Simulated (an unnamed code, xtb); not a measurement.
# Relative energy of two isomers of C5H9F3

Structure X is `CC(C)CC(F)(F)F`, a singlet and structure Y is `CCCCC(F)(F)F`, a singlet. Both are isolated molecules in the gas phase, relaxed with PBE-D3(BJ)/def2-SVP, each in the lowest conformer that the search found.

X (Å):

```xyz
17

C    -2.1099   -1.3708    0.4631
C    -1.7636    0.0991    0.1925
C    -2.0086    0.4577   -1.2792
C    -0.3216    0.3778    0.6539
C     0.1024    1.8328    0.6764
F    -0.7813    2.6046    1.3595
F     1.3096    1.9736    1.2790
F     0.2202    2.3676   -0.5673
H    -1.4569   -2.0476   -0.1283
H    -3.1590   -1.5896    0.1801
H    -1.9849   -1.6336    1.5335
H    -2.4303    0.7312    0.8201
H    -1.8349    1.5306   -1.4846
H    -3.0521    0.2187   -1.5676
H    -1.3359   -0.1249   -1.9442
H     0.4084   -0.1661    0.0177
H    -0.1816    0.0068    1.6900
```

Y (Å):

```yaml
atoms:
  - { symbol: C, position_ang: [-0.7017, 2.3797, 0.2562] }
  - { symbol: C, position_ang: [-0.4966, 1.2976, -0.8039] }
  - { symbol: C, position_ang: [0.6574, 0.3467, -0.4748] }
  - { symbol: C, position_ang: [0.8633, -0.7351, -1.5361] }
  - { symbol: C, position_ang: [2.0015, -1.6830, -1.2236] }
  - { symbol: F, position_ang: [1.8023, -2.3399, -0.0522] }
  - { symbol: F, position_ang: [3.1865, -1.0290, -1.1176] }
  - { symbol: F, position_ang: [2.1445, -2.6208, -2.1915] }
  - { symbol: H, position_ang: [-1.5415, 3.0544, -0.0044] }
  - { symbol: H, position_ang: [0.2074, 3.0055, 0.3734] }
  - { symbol: H, position_ang: [-0.9248, 1.9342, 1.2480] }
  - { symbol: H, position_ang: [-0.3096, 1.7708, -1.7935] }
  - { symbol: H, position_ang: [-1.4325, 0.7082, -0.9262] }
  - { symbol: H, position_ang: [1.5996, 0.9247, -0.3604] }
  - { symbol: H, position_ang: [0.4747, -0.1404, 0.5072] }
  - { symbol: H, position_ang: [-0.0504, -1.3532, -1.6561] }
  - { symbol: H, position_ang: [1.0791, -0.2840, -2.5267] }
```

Q: Which of the two would you expect CCSD(T)/def2-SVP + ΔMP2/def2-TZVPP electronic energies to favour?

A: Too close to call at this level: CCSD(T)/def2-SVP + ΔMP2/def2-TZVPP gives E(Y) − E(X) = +0.38 kcal/mol.

How the difference moves with the method:

| level | geometry | E(Y) − E(X) (kcal/mol) | departure from the last row (kcal/mol) | job, with rough time for the two |
| --- | --- | --- | --- | --- |
| GFN2-xTB | GFN2-xTB | +0.95 | +0.57 | optimisation |
| HF/STO-3G | GFN2-xTB | −0.96 | −1.34 | single point, 0.44 s |
| r2SCAN-D4/def2-SVP | GFN2-xTB | +0.50 | +0.12 | single point, 4.7 s |
| PBE-D3(BJ)/def2-SVP | PBE-D3(BJ)/def2-SVP | +0.45 | +0.07 | optimisation, 21 s |
| HF/def2-SVP | PBE-D3(BJ)/def2-SVP | −1.37 | −1.74 | part of the CCSD(T) run |
| MP2/def2-SVP | PBE-D3(BJ)/def2-SVP | +0.81 | +0.44 | part of the CCSD(T) run |
| CCSD(T)/def2-SVP | PBE-D3(BJ)/def2-SVP | +0.61 | +0.24 | single point |
| CCSD(T)/def2-SVP + ΔMP2/def2-TZVPP | PBE-D3(BJ)/def2-SVP | +0.38 |  | single point, 2.7 min |

As drawn, both hold the same kinds of bond in the same numbers. Structure X has 2 methyl groups, Y 1.

The largest departure from CCSD(T)/def2-SVP + ΔMP2/def2-TZVPP is that of HF/def2-SVP, 1.74 kcal/mol. The last row adds to CCSD(T) the change of the MP2 difference between the two basis sets, here −0.24 kcal/mol.

With thermal terms from frequencies at re-optimised GFN2-xTB minima (ideal gas, soft modes damped towards free rotors, one conformer each, 298.15 K, 1 atm): the zero-point term adds +0.14 kcal/mol; ΔH is +0.54 and ΔG +0.05 kcal/mol.

The correlated steps freeze 8 core orbitals. Programs: unnamed code, xtb 6.7.1; the last row on 4 threads of Arm Neoverse V1 on a shared host.
